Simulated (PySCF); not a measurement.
Heavy-atom effects in Au(CO)(OH) (SMILES [O+]#[C-]->[Au][OH])

Bonds: Au1-C2 1.878 Å, Au1-O4 1.935 Å, C2-O3 1.134 Å. O4 carries H5.

Level of theory for the GIAO shieldings: PBE0/pcJ-1 (dyall-v2z on Au), isolated molecule, finite nuclei, structure from PBE0-D3(BJ)/def2-SVP (PySCF 2.14 with density-fitted X2C routines).

Isotropic shieldings, without relativity:
```json
{"atoms": "Au1", "σ (ppm)": "6398"}
{"atoms": "O3", "σ (ppm)": "-52.8"}
{"atoms": "O4", "σ (ppm)": "317.7"}
{"atoms": "C2", "σ (ppm)": "6.0"}
{"atoms": "H5", "σ (ppm)": "29.83"}
```

(1) Give the shieldings of the two-component calculation and the changes.

(2) How much does spin–orbit coupling lower the total energy, and what happens to the HOMO–LUMO gap?

Results:

(1) 
| atoms | place against the nearest atom past Zn | scalar change | spin change | σ, full (ppm) |
| --- | --- | --- | --- | --- |
| Au1 | itself | -98 | +4924 | 11223 |
| O3 | 2 bonds away | +35.0 | -2.0 | -19.8 |
| O4 | bonded | -29.4 | -0.2 | 288.2 |
| C2 | bonded | +4.5 | -6.2 | 4.3 |
| H5 | 2 bonds away | -0.62 | -0.07 | 29.14 |

Scalar change: spin-free X2C less non-relativistic. Spin change: spin–orbit X2C less spin-free X2C; at a heavy nucleus it also holds the spin-dependent field terms, which shield all compounds of the element alike (a few ppm at F already). Among H and C the largest spin change is at C2 (bonded): deshielded by 6.2 ppm, so its chemical shift rises against a spin-free estimate.

(2) With screened-nuclear spin–orbit coupling the energy falls by 516.1 eV, nearly all of it in the cores of the heavy atoms; the gap goes from 5.65 to 5.56 eV.

Cost: 3 timed runs behind this (PBE0/pcJ-1 Au:dyall-v2z NMR shielding; inputs of 5 atoms) took 40 s to 2.8 min of wall time each, on one thread of Intel Xeon 6975P-C. The hosts were shared with other jobs, which can slow a run.
